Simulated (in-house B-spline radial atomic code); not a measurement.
Checks on a self-consistent run for No8+, [Rn] (5f5/2)3 (5f7/2)4 8s1. Method: Dirac-Hartree-Fock, average of the jj configuration, Fermi nucleus of rms radius 5.89892 fm. Calculated with a radial B-spline atomic code at the basis-set limit.

```
orbital  q       ε (Eh)     <1/r>         <r²>  small-component weight
  1s1/2  2  -5532.40769   149.404  0.000192866                 0.16279
  2s1/2  2  -1088.65939   38.7685   0.00278781                0.039235
  2p1/2  2  -1053.17111   38.8066   0.00187178                0.039499
  2p3/2  4   -814.62558    25.699   0.00302323                0.031792
  3s1/2  2   -291.34568   13.9036    0.0181327                0.013672
  3p1/2  2   -275.03380   13.8223    0.0161126                0.013655
  3p3/2  4   -218.12369   10.3505    0.0220891                  0.0114
  3d3/2  4   -193.05375   10.2317       0.0164                0.011254
  3d5/2  6   -182.37079   9.61468    0.0179575                0.010727
  4s1/2  2    -84.52639   5.94973    0.0823318               0.0051405
  4p1/2  2    -76.87269   5.84326    0.0810781               0.0050448
  4p3/2  4    -61.09899   4.68693     0.105575               0.0042295
  4d3/2  4    -49.11822   4.50756     0.102382               0.0039936
  4d5/2  6    -46.33656   4.28996       0.1098               0.0037977
  4f5/2  6    -30.55937     4.044    0.0983633               0.0034276
  4f7/2  8    -29.78756   3.96285     0.101734               0.0033466
  5s1/2  2    -24.58786   2.69403     0.333958               0.0017834
  5p1/2  2    -21.28329   2.58584     0.353878                0.001684
  5p3/2  4    -17.09464   2.15871     0.454527                0.001388
  5d3/2  4    -12.11584   1.95153     0.534407               0.0011741
  5d5/2  6    -11.46810   1.86744     0.572474               0.0011056
  5f5/2  3     -5.91060   1.50755     0.843041              0.00075902
  5f7/2  4     -5.79274   1.47703     0.873413              0.00073446
  6s1/2  2     -7.73160   1.22861      1.37934              0.00053573
  6p1/2  2     -6.46613   1.14794      1.55862               0.0004818
  6p3/2  4     -5.47038  0.975591      2.00155              0.00038118
  8s1/2  1     -1.92525  0.371356      14.1245              8.5735e-05
```

Electron-electron repulsion V_ee = 12408.7066 hartree.

(1) What total energy follows from the eigenvalues?

(2) Does the Dirac virial theorem hold?

(3) What diamagnetic shielding (Lamb formula) and susceptibility (Langevin formula) do the radii give?

## Answers

(1) The eigenvalues count the repulsion twice, so E = Σqε - V_ee = -24312.513 - 12408.707 = -36721.220 hartree; the run printed -36721.220.

(2) For a point nucleus E = -2c²Σq·w, with w the small-component weight. Here Σq·w = 0.97592 and c = 137.0360, so the ratio E/(-2c²Σq·w) is 1.001854; the finite nucleus accounts for the departure from 1.

(3) σ = (α²/3)Σq<1/r> = 951.957/(3·137.036²) = 16898 ppm, and χ = -0.79199×10⁻⁶·Σq<r²> = -36.72×10⁻⁶ cm³/mol with Σq<r²> = 46.369 bohr². Both are non-relativistic formulas without the paramagnetism of open shells; for so heavy an element the full relativistic shielding is larger by tens of per cent and can be twice as large.

Run time: the run behind this took 1.4 s on one thread (processor not recorded).
